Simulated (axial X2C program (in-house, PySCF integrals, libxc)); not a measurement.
## IBkI⁺: a free-ion multiplet in an axial field

Calculated with an axial X2C code built on PySCF integrals: two-component X2C with atomic mean-field Coulomb and Gaunt terms, basis I dyall-v3z, Bk dyall-v3z (cores contracted in-house). Orbitals come from Hartree–Fock averaged over the configuration Bk f8 s0; CI then distributes these electrons over the f, s shells of Bk.

I–Bk–I held linear, both bonds 2.868 Å.

Task: Which level do Hund's rules give for f8, how many Ω levels does it split into, and what is its Landé factor?

Result: S = 3, L = 3, J = 6 (7F6). It gives Ω = 0 to 6, 7 levels. gJ = 3/2 + [S(S+1) − L(L+1)]/[2J(J+1)] = 1.500, so g∥ = 2gJΩ.

The computed levels compare thus:

| Ω | energy (cm⁻¹) | g∥ computed | 2gJΩ |
| --- | --- | --- | --- |
| 6 | 0 | 17.59 | 18.00 |
| 5 | 689 | 14.33 | 15.00 |
| 4 | 1358 | 11.09 | 12.00 |
| 3 | 2016 | 7.90 | 9.00 |
| 2 | 2633 | 4.88 | 6.00 |
| 1 | 3122 | 2.21 | 3.00 |
| 0 | 3322 | 0.00 | 0.00 |

The 7 lowest levels are just these Ω; they span 3322 cm⁻¹, the lowest has Ω = 6, and the next level lies at 5389 cm⁻¹. Departures of g∥ from 2gJΩ come from intermediate coupling and from mixing with the higher-lying level J − 1 of the term. The computed g∥ is the magnitude of 2⟨Lz + ge Sz⟩.

Dynamic correlation is missing, so gaps between terms are too wide and other configurations may lie lower; the lowest level listed is that of this model, not necessarily the ground state. At most 4 roots were kept for each Ω > 0 (twice that for Ω = 0) within 2.2 eV of the lowest, so higher up levels can be missing between those listed; levels with Ω > 0 are doubly degenerate and listed once, Ω = 0 levels singly. States that fill the shells left empty in the average are placed too high. The molecule was held linear; bending was not examined.

Run time: the calculation behind this (3 atoms in its input) needed 19 s of wall time on one thread of Arm Neoverse N1. The host was shared with other jobs.
